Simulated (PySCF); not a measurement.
## Dipole response of Sg⁶⁶⁺ (seaborgium, charge +66)

[Kr] 4d4, high-spin 5D determinant. Calculation: PySCF 2.14, in an even-tempered Gaussian basis (17 s from 11 bohr⁻², ratio 2.5; 11 p from 15 bohr⁻², ratio 2.5; 8 d from 15 bohr⁻², ratio 2.5; 4 f from 63 bohr⁻², ratio 2.7; 3 g from 94 bohr⁻², ratio 2.7); the non-relativistic Hamiltonian (point nucleus). Coupled (time-dependent) response in atomic units; α is the mean over directions.

```tsv
method	mean α (bohr³)	α xx, yy, zz	C₆ (like pair)	S(−4)
UHF	0.01022	0.01069, 0.01069, 0.009299	0.001204	7.374e-05
PBE0	0.01021	0.01069, 0.01069, 0.009257	0.001198	7.420e-05
```

S(−4) is the Cauchy moment in α(ω) = α(0) + S(−4) ω² + …

Spin-orbit coupling is absent.

α(iu) at PBE0:

```
u (hartree)  α(iu) (bohr³)
          0        0.01021
       2.00       0.009924
       4.00       0.009170
       8.00       0.007163
       12.0       0.005458
       16.0       0.004282
       20.0       0.003496
       30.0       0.002414
       40.0       0.001882
       60.0       0.001350
        100      0.0008753
```

For an ion, C₆ is the dispersion term alone; charge-induced terms of lower order in 1/R come first.

The components differ because the open shell of this determinant is not spherical; for a pure term their mean is the scalar polarisability.

A non-relativistic calculation at this Z misses sizeable relativistic shifts. Spin-orbit coupling is strong in this species (close to jj coupling), so the high-spin LS determinant is a model state, not a physical level.
